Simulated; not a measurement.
The radon ion Rn+, configuration [Hg] 6p5.

All-electron calculation, scalar-relativistic Kohn-Sham, BLYP, spin-polarised, spherical densities, finite nucleus; open shells are filled with parallel spins first (spin-orbit coupling, left out, can overturn this in heavy ions); Fermi nuclear charge, rms radius 5.6915 fm. Program: a radial shooting solver on a logarithmic mesh with Libxc functionals.

Energy parts (hartree):
| part | energy |
|---|---|
| total | -23548.0961 |
| kinetic | 26983.5467 |
| electron-nucleus | -59033.0965 |
| Hartree | 8921.7078 |
| exchange-correlation | -420.2541 |

Orbitals (lengths in bohr, moments of r in powers of bohr; <r^-3> diverges for s and p1/2; r(max) is where P^2 peaks):
[
 {"orbital": "1s up", "occ.": "1", "eigenvalue (hartree)": "-3622.378", "<r>": "0.01504", "<r^-3>": "-", "r(max)": "0.009128"},
 {"orbital": "1s down", "occ.": "1", "eigenvalue (hartree)": "-3622.377", "<r>": "0.01504", "<r^-3>": "-", "r(max)": "0.009128"},
 {"orbital": "2s up", "occ.": "1", "eigenvalue (hartree)": "-659.9814", "<r>": "0.06326", "<r^-3>": "-", "r(max)": "0.05343"},
 {"orbital": "2s down", "occ.": "1", "eigenvalue (hartree)": "-659.9811", "<r>": "0.06326", "<r^-3>": "-", "r(max)": "0.05343"},
 {"orbital": "2p up", "occ.": "3", "eigenvalue (hartree)": "-559.9594", "<r>": "0.05799", "<r^-3>": "35850", "r(max)": "0.04490"},
 {"orbital": "2p down", "occ.": "3", "eigenvalue (hartree)": "-559.9587", "<r>": "0.05799", "<r^-3>": "35850", "r(max)": "0.04490"},
 {"orbital": "3s up", "occ.": "1", "eigenvalue (hartree)": "-162.1159", "<r>": "0.1632", "<r^-3>": "-", "r(max)": "0.1508"},
 {"orbital": "3s down", "occ.": "1", "eigenvalue (hartree)": "-162.1154", "<r>": "0.1632", "<r^-3>": "-", "r(max)": "0.1508"},
 {"orbital": "3p up", "occ.": "3", "eigenvalue (hartree)": "-133.8191", "<r>": "0.1660", "<r^-3>": "8470", "r(max)": "0.1519"},
 {"orbital": "3p down", "occ.": "3", "eigenvalue (hartree)": "-133.8185", "<r>": "0.1660", "<r^-3>": "8470", "r(max)": "0.1519"},
 {"orbital": "3d up", "occ.": "5", "eigenvalue (hartree)": "-106.6360", "<r>": "0.1506", "<r^-3>": "995.3", "r(max)": "0.1239"},
 {"orbital": "3d down", "occ.": "5", "eigenvalue (hartree)": "-106.6355", "<r>": "0.1506", "<r^-3>": "995.3", "r(max)": "0.1239"},
 {"orbital": "4s up", "occ.": "1", "eigenvalue (hartree)": "-38.89359", "<r>": "0.3567", "<r^-3>": "-", "r(max)": "0.3375"},
 {"orbital": "4s down", "occ.": "1", "eigenvalue (hartree)": "-38.89272", "<r>": "0.3567", "<r^-3>": "-", "r(max)": "0.3375"},
 {"orbital": "4p up", "occ.": "3", "eigenvalue (hartree)": "-29.62463", "<r>": "0.3817", "<r^-3>": "2141", "r(max)": "0.3576"},
 {"orbital": "4p down", "occ.": "3", "eigenvalue (hartree)": "-29.62371", "<r>": "0.3817", "<r^-3>": "2141", "r(max)": "0.3576"},
 {"orbital": "4d up", "occ.": "5", "eigenvalue (hartree)": "-19.42175", "<r>": "0.3988", "<r^-3>": "225.5", "r(max)": "0.3621"},
 {"orbital": "4d down", "occ.": "5", "eigenvalue (hartree)": "-19.42073", "<r>": "0.3988", "<r^-3>": "225.5", "r(max)": "0.3621"},
 {"orbital": "4f up", "occ.": "7", "eigenvalue (hartree)": "-8.30060", "<r>": "0.4072", "<r^-3>": "47.99", "r(max)": "0.3206"},
 {"orbital": "4f down", "occ.": "7", "eigenvalue (hartree)": "-8.29948", "<r>": "0.4072", "<r^-3>": "47.99", "r(max)": "0.3206"},
 {"orbital": "5s up", "occ.": "1", "eigenvalue (hartree)": "-7.74186", "<r>": "0.7687", "<r^-3>": "-", "r(max)": "0.7195"},
 {"orbital": "5s down", "occ.": "1", "eigenvalue (hartree)": "-7.73947", "<r>": "0.7687", "<r^-3>": "-", "r(max)": "0.7195"},
 {"orbital": "5p up", "occ.": "3", "eigenvalue (hartree)": "-5.03316", "<r>": "0.8705", "<r^-3>": "446.7", "r(max)": "0.8004"},
 {"orbital": "5p down", "occ.": "3", "eigenvalue (hartree)": "-5.03083", "<r>": "0.8704", "<r^-3>": "446.8", "r(max)": "0.8005"},
 {"orbital": "5d up", "occ.": "5", "eigenvalue (hartree)": "-2.03733", "<r>": "1.076", "<r^-3>": "34.50", "r(max)": "0.9350"},
 {"orbital": "5d down", "occ.": "5", "eigenvalue (hartree)": "-2.03291", "<r>": "1.075", "<r^-3>": "34.60", "r(max)": "0.9348"},
 {"orbital": "6s up", "occ.": "1", "eigenvalue (hartree)": "-1.13353", "<r>": "1.837", "<r^-3>": "-", "r(max)": "1.639"},
 {"orbital": "6s down", "occ.": "1", "eigenvalue (hartree)": "-1.11426", "<r>": "1.834", "<r^-3>": "-", "r(max)": "1.634"},
 {"orbital": "6p up", "occ.": "3", "eigenvalue (hartree)": "-0.58944", "<r>": "2.350", "<r^-3>": "53.14", "r(max)": "2.021"},
 {"orbital": "6p down", "occ.": "2", "eigenvalue (hartree)": "-0.56852", "<r>": "2.363", "<r^-3>": "52.90", "r(max)": "2.019"},
 {"orbital": "7s up", "occ.": "0", "eigenvalue (hartree)": "-0.21502", "<r>": "4.814", "<r^-3>": "-", "r(max)": "4.291"},
 {"orbital": "7s down", "occ.": "0", "eigenvalue (hartree)": "-0.21087", "<r>": "4.873", "<r^-3>": "-", "r(max)": "4.340"}
]

The highest occupied level is 6p down at -15.470 eV. The density falls to 0.001 e/bohr^3 at r = 4.29 bohr. The electron density at the nucleus is 4.096e+06 e/bohr^3 (large components only). Summed over all electrons, <r^2> = 65.10 bohr^2, which gives a Langevin (diamagnetic) susceptibility term of -51.6 x 10^-6 cm^3/mol.

The calculation behind this took 0.34 s of wall time on one thread (processor not recorded).
